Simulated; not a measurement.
The nobelium ion No3+, configuration [Rn] 5f12 7p1 (not the ground configuration). All-electron calculation, Dirac Kohn-Sham, PBE, spin-unpolarised, spherical densities, finite nucleus; open shells are shared between the two j in proportion to 2j + 1; Fermi nuclear charge, rms radius 5.9 fm (estimated from 0.836 A^(1/3) + 0.57 fm). Program: a radial shooting solver on a logarithmic mesh with Libxc functionals.

Spin-orbit splittings of the eigenvalues, e(l+1/2) - e(l-1/2), with zeta = 2 splitting/(2l+1) and mean radii in bohr:

shell  occ.  splitting (eV)  zeta (eV)  <r> j=l-1/2  <r> j=l+1/2
2p        6            6486       4324      0.03804      0.04974
3p        6            1534       1023       0.1169       0.1377
3d       10           290.0      116.0       0.1180       0.1240
4p        6           420.2      280.1       0.2666       0.3060
4d       10           73.70      29.48       0.2991       0.3103
4f       14           20.72      5.920       0.2920       0.2973
5p        6           110.9      73.90       0.5608       0.6427
5d       10           16.36      6.544       0.6981       0.7255
5f       12           2.584     0.7383       0.9652       0.9922
6p        6           18.74      12.50        1.297        1.536
7p        1           2.992      1.995        3.178        3.619

Timing: the calculation behind this needed 0.14 s on one thread (processor not recorded).
